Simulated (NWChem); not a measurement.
```tsv
	SMILES	formula	geometry optimised at
A	[Se]([SeH])C	CH4Se2	PBE-D3(BJ)/def2-SVP
B	C[O][GeH2][Cl]	CH5ClGeO	B3LYP/6-31G* (spherical d)
C	[OH][Ti]([F])=[NH]	TiNH2OF	PBE-D3(BJ)/def2-SVP
D	[BeH][O][SiH3]	BeSiH4O	B3LYP/6-31G* (spherical d)
```

Rank by dipole moment, lowest first, as NWChem gives it at Hartree-Fock/6-31G*. Flexible species stand in one conformer each, which need not be the lowest.

D (0.42 D), A (1.87 D), B (2.26 D), C (2.70 D)
